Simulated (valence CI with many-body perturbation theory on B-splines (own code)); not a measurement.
## E1 line list for Lv⁸⁵⁺

Calculated by relativistic CI+MBPT: three valence electrons over a frozen Dirac-Fock core [Ar] 3d10, a basis of 11 s, 11 p, 10 d, 8 f, 5 g, 2 h functions for each j, with the one-electron correlation potential Σ1, the two-electron term Σ2, the three-electron term Σ3, Breit, model QED; selected CI, second order for the rest, scaled by the run's own slope (own B-spline code, finite nucleus).

No measured spectrum was set against this ion. As an estimate, large intervals hold to a few tenths of a per cent, small ones and those within an open d or f shell to about a per cent. The list stops below the first excitations out of the core. The start configuration was taken from a lighter ion of the sequence.

Lines 51 to 100 of 545 in falling wavelength, among levels below 3422.7 eV, chosen from the strongest by gf and those to the six lowest levels. Wavelengths and rates use the calculated energies. Electric multipoles are in the length gauge with retardation, E1 and E2 with the static RPA response of the core. Weak lines are less certain than strong ones. Lines between different terms over intervals too small for the method are left out, as are lines whose strength nearly cancels. The highest levels of a list are the least certain.

Levels are named by their leading jj configuration (3d3/2^4 stands for four electrons in 3d with j = 3/2), which in mixed levels can hold well under half, so a name can repeat and another be missing. Letters in brackets count levels of one name in rising energy.

```
λ vac (nm)                          Upper                       Lower   A (s⁻¹)  log gf  Branch %
     5.724  (4p1/2 4p3/2 4d5/2) J=3/2 [a]  (4s 4p3/2 4d5/2) J=3/2 [a]  1.68e+10   -1.48       0.0
     5.720  (4p1/2 4p3/2 4d5/2) J=3/2 [b]  (4s 4p3/2 4d5/2) J=3/2 [b]  4.78e+10   -1.03       0.1
     5.715      (4p1/2 4p3/2 4d5/2) J=1/2  (4s 4p3/2 4d5/2) J=3/2 [b]  7.76e+10   -1.12       0.3
     5.711  (4p1/2 4p3/2 4d3/2) J=3/2 [a]  (4s 4p3/2 4d3/2) J=1/2 [a]  1.41e+10   -1.56       0.0
     5.693     (4s 4p1/2 4d5/2) J=5/2 [b]          (4s^2 4d5/2) J=5/2  5.98e+10   -0.76       2.2
     5.693  (4p1/2 4p3/2 4d3/2) J=3/2 [a]  (4s 4p3/2 4d3/2) J=3/2 [a]  4.29e+10   -1.08       0.1
     5.691  (4p1/2 4p3/2 4d3/2) J=1/2 [a]  (4s 4p3/2 4d3/2) J=1/2 [a]  6.15e+10   -1.22       0.2
     5.673  (4p1/2 4p3/2 4d3/2) J=1/2 [a]  (4s 4p3/2 4d3/2) J=3/2 [a]  1.72e+10   -1.78       0.0
     5.665  (4p1/2 4p3/2 4d3/2) J=3/2 [b]  (4s 4p3/2 4d3/2) J=3/2 [b]  3.32e+10   -1.19       0.0
     5.662  (4p1/2 4p3/2 4d5/2) J=5/2 [a]  (4s 4p3/2 4d5/2) J=3/2 [a]  5.22e+10   -0.82       0.2
     5.654          (4p1/2^2 4p3/2) J=3/2  (4s 4p1/2 4p3/2) J=3/2 [b]  5.87e+10   -0.95       0.3
     5.643             (4s 4p1/2^2) J=1/2          (4s^2 4p1/2) J=1/2  1.23e+11   -0.93     100.0
     5.628         (4s 4p1/2 4d5/2) J=3/2          (4s^2 4d5/2) J=5/2  7.64e+10   -0.84       1.8
     5.628  (4p1/2 4p3/2 4d3/2) J=5/2 [b]  (4s 4p3/2 4d3/2) J=3/2 [b]  1.27e+09   -2.44       0.0
     5.595     (4s 4p1/2 4d3/2) J=3/2 [b]          (4s^2 4d3/2) J=3/2  5.36e+10   -1.00       0.1
     5.593          (4p1/2^2 4d5/2) J=5/2      (4s 4p1/2 4d5/2) J=3/2  5.84e+10   -0.78       2.1
     5.580  (4p1/2 4p3/2 4d3/2) J=1/2 [b]  (4s 4p3/2 4d3/2) J=3/2 [b]  3.29e+10   -1.51       0.0
     5.552          (4p1/2^2 4f5/2) J=5/2      (4s 4p1/2 4f5/2) J=3/2  7.28e+10   -0.70       3.2
     5.552  (4p1/2 4p3/2 4d5/2) J=3/2 [b]      (4s 4p3/2 4d5/2) J=1/2  5.52e+10   -0.99       0.2
     5.548      (4p1/2 4p3/2 4d5/2) J=1/2      (4s 4p3/2 4d5/2) J=1/2  1.45e+10   -1.87       0.1
     5.538          (4p1/2^2 4f5/2) J=5/2  (4s 4p1/2 4f5/2) J=5/2 [b]  8.47e+10   -0.63       3.7
     5.533      (4p1/2 4p3/2 4d3/2) J=7/2  (4s 4p3/2 4d3/2) J=5/2 [a]  1.88e+10   -1.16       0.0
     5.531  (4p1/2 4p3/2 4d5/2) J=5/2 [b]  (4s 4p3/2 4d5/2) J=7/2 [b]  4.22e+10   -0.93       0.1
     5.531          (4p1/2^2 4d5/2) J=5/2  (4s 4p1/2 4d5/2) J=5/2 [b]  7.50e+10   -0.69       2.7
     5.515          (4p1/2 4p3/2^2) J=1/2          (4s 4p3/2^2) J=1/2  1.19e+11   -0.96       0.2
     5.499  (4p1/2 4p3/2 4d5/2) J=7/2 [b]  (4s 4p3/2 4d5/2) J=7/2 [b]  2.08e+10   -1.12       0.1
     5.490          (4p1/2^2 4f7/2) J=7/2      (4s 4p1/2 4f7/2) J=5/2  1.04e+11   -0.43      10.0
     5.427  (4p1/2 4p3/2 4d5/2) J=3/2 [a]  (4s 4p3/2 4d5/2) J=5/2 [a]  1.06e+11   -0.73       0.3
     5.424     (4s 4p1/2 4p3/2) J=3/2 [b]          (4s^2 4p3/2) J=3/2  8.01e+10   -0.85       0.2
     5.419          (4p1/2^2 4f7/2) J=7/2  (4s 4p1/2 4f7/2) J=7/2 [b]  1.01e+11   -0.45       9.7
     5.371  (4p1/2 4p3/2 4d5/2) J=5/2 [a]  (4s 4p3/2 4d5/2) J=5/2 [a]  6.19e+10   -0.79       0.2
     5.350         (4s 4p1/2 4p3/2) J=1/2          (4s^2 4p3/2) J=3/2  8.55e+10   -1.13       0.2
     5.321          (4p1/2^2 4f5/2) J=5/2      (4s 4p1/2 4f5/2) J=7/2  1.57e+11   -0.40       6.8
     5.312          (4p1/2^2 4f7/2) J=7/2      (4s 4p1/2 4f7/2) J=9/2  1.49e+11   -0.30      14.3
     5.302          (4p1/2^2 4d3/2) J=3/2      (4s 4p1/2 4d3/2) J=5/2  1.67e+11   -0.55      36.0
     5.285          (4p1/2^2 4d5/2) J=5/2      (4s 4p1/2 4d5/2) J=7/2  1.52e+11   -0.42       5.5
     5.279  (4p1/2 4p3/2 4d5/2) J=5/2 [b]  (4s 4p3/2 4d5/2) J=3/2 [a]  2.91e+08   -3.14       0.0
     5.237  (4p1/2 4p3/2 4d5/2) J=7/2 [a]      (4s 4p3/2 4d5/2) J=9/2  1.19e+11   -0.41       0.3
     5.218          (4p1/2 4p3/2^2) J=3/2          (4s 4p3/2^2) J=5/2  1.28e+11   -0.68       0.2
     5.210  (4p1/2 4p3/2 4d5/2) J=5/2 [b]  (4s 4p3/2 4d5/2) J=7/2 [a]  7.26e+10   -0.75       0.2
     5.182  (4p1/2 4p3/2 4d5/2) J=7/2 [b]  (4s 4p3/2 4d5/2) J=7/2 [a]  4.51e+10   -0.84       0.2
     5.180          (4p1/2^2 4p3/2) J=3/2      (4s 4p1/2 4p3/2) J=5/2  1.75e+11   -0.55       0.8
     5.161          (4p1/2 4p3/2^2) J=5/2          (4s 4p3/2^2) J=5/2  8.37e+10   -0.70       0.2
     5.118      (4p1/2 4p3/2 4d5/2) J=9/2      (4s 4p3/2 4d5/2) J=9/2  7.79e+10   -0.51       0.3
     5.113  (4p1/2 4p3/2 4d3/2) J=5/2 [b]      (4s 4p3/2 4d3/2) J=7/2  1.29e+11   -0.52       0.1
     5.096  (4p1/2 4p3/2 4d5/2) J=3/2 [b]  (4s 4p3/2 4d5/2) J=3/2 [a]  1.39e+10   -1.66       0.0
     5.093      (4p1/2 4p3/2 4d5/2) J=1/2  (4s 4p3/2 4d5/2) J=3/2 [a]  2.79e+10   -1.66       0.1
     5.025  (4p1/2 4p3/2 4d5/2) J=5/2 [b]  (4s 4p3/2 4d5/2) J=5/2 [a]  3.03e+08   -3.16       0.0
     4.999  (4p1/2 4p3/2 4d5/2) J=7/2 [b]  (4s 4p3/2 4d5/2) J=5/2 [a]  6.51e+09   -1.71       0.0
     4.996          (4p1/2^2 4f5/2) J=5/2  (4s 4p1/2 4f5/2) J=5/2 [a]  2.18e+10   -1.31       0.9
```

The run behind this needed 1.9 min on one thread of Arm Neoverse N1. The host was shared, so the time is rough.
